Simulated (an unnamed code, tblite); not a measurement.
Cost and result up the ladder for Al(PMe2H)Cl3 (C₂H₇AlCl₃P) (14 atoms). Total charge 0; singlet. Geometry: PBE-D4/def2-SVP.

Cartesian coordinates in Å:
```
Al -1.8669 -0.8966 0.6705
P 0.1062 0.4640 0.3177
C 1.6416 -0.5067 0.5582
C 0.1421 1.1451 -1.3831
H 0.2890 1.6097 1.1512
H 1.6639 -0.8655 1.6057
H 2.5526 0.0808 0.3354
H 1.5805 -1.3903 -0.1074
H 0.0626 0.2898 -2.0829
H -0.7525 1.7840 -1.5175
H 1.0621 1.7252 -1.5874
Cl -1.3787 -2.3163 -0.8692
Cl -3.4590 0.4521 0.2301
Cl -1.6436 -1.5754 2.6788
```

The unnamed code on 4 threads of Intel Xeon on a shared host; xTB runs through tblite. Times are rough, summed over both states, and most runs start from the orbitals of an earlier one. No level here is sound enough to serve as a yardstick. The other state is a doublet.

The xTB rows come from tblite. Correlated methods freeze 27 core orbitals. The rows differ in basis, and correlated rows in double-zeta sets carry the largest basis error. In CCSD on the charge 1 doublet the largest single amplitude is 0.22, so its Hartree–Fock determinant may place the open shell otherwise than the density functionals do. HOMO above LUMO, or a gap near zero within one spin, warns that the state may not be the lowest or that an electron is smeared out.

Correlated methods converge slowly with the basis, most of all in double-zeta sets.

Raw xTB energies of ions are shifted by several eV.

```
           level  functions  wall time  vertical IE (eV)                                     remarks
        GFN2-xTB         60          –             13.45                                           –
        GFN1-xTB         67          –             14.45                                           –
PBE-D4/def2-TZVP        289       32 s              9.49  gap within one spin near zero (+1 doublet)
CCSD(T)/def2-SVP        153    2.1 min             10.21                                           –
```

Wall time of the runs with 14 atoms in the input: PBE-D4/def2-TZVP single point in the unnamed code (2 runs), 6 to 26 s each on 4 threads; CCSD(T)/def2-SVP single point in the unnamed code (2 runs), 28 to 97 s each on 4 threads. They ran on Intel Xeon at 2.7 GHz. The machines were shared, and the unnamed code was a development build.
